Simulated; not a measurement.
Abridged output of a molecular run:

```
Functional definition: HF
732 factors; integrals over basis functions are off by at most 1.0e-3 eV
mean field evaluation 1: about -11840.0164 eV, gradient 3.7e1 eV
mean field evaluation 2: about -11840.0908 eV, gradient 3.7e1 eV
mean field evaluation 4: about -11843.1251 eV, gradient 2.8e0 eV
mean field evaluation 8: about -11843.1725 eV, gradient 2.1e-1 eV
mean field -11843.17280419 eV, -435.2285729631 hartree, gradient 9.4e-7 eV, S^2 0.000000; 0 other end points of the search recorded, 0 dependent functions left out; unrestricted orbitals would lower it
8 core orbitals not correlated: weight in the atoms' cores, before any rotation towards them, 1.000 or more for the frozen orbitals, at most 0.000 for the correlated occupied ones
reference -11843.17280419 eV, -435.2285729631 hartree; 11, 11 occupied and 56, 56 virtual orbitals, 732 factors
second order -14.68236724 eV of doubles, -0.00000000 eV of singles
cycle   1  -14.94371097 eV  change   -2.6e-1 eV  update   9.6e-2
cycle   2  -15.34527303 eV  change   -4.0e-1 eV  update   3.1e-2
cycle   3  -15.46414085 eV  change   -1.2e-1 eV  update   1.7e-2
cycle   4  -15.46108222 eV  change    3.1e-3 eV  update   4.1e-3
cycle   5  -15.46045569 eV  change    6.3e-4 eV  update   1.8e-3
cycle   6  -15.46107084 eV  change   -6.2e-4 eV  update   4.9e-4
cycle   7  -15.46095897 eV  change    1.1e-4 eV  update   2.0e-4
cycle   8  -15.46089656 eV  change    6.2e-5 eV  update   6.6e-5
cycle   9  -15.46090132 eV  change   -4.8e-6 eV  update   2.7e-5
perturbative correction -0.41769607 eV, -0.0153500475 hartree
Total energy: -11859.05140158 eV, -435.8121006543 hartree
```

Its atoms:

```xyz
7

N     1.406   -0.556    0.837
C     0.150   -0.672    0.648
Al   -0.831    0.471   -0.625
F     0.168    1.551   -1.375
H     1.805    0.185    0.255
H    -0.334   -1.454    1.248
H    -2.365    0.475   -0.988
```

Q: Which basis set was used?
A. cc-pV(Q+d)Z
B. def2-TZVPP
C. def2-SVP
D. def2-TZVPPD

A: C. It gives 75 functions.

Q: Write the keys of the input that set method, charge and spin (a neutral closed shell needs none for the last two).

A: 
```yaml
correlation: {method: ccsd_t}
```

Wall times of runs on this molecule (7 atoms): CCSD(T)/def2-SVP single point, 6.5 s; CCSD(T)/def2-TZVPP single point, 69 s. They ran on 2 threads of Intel Xeon at 2.5 GHz. The hosts were shared, so the times are rough. The program was a development build.
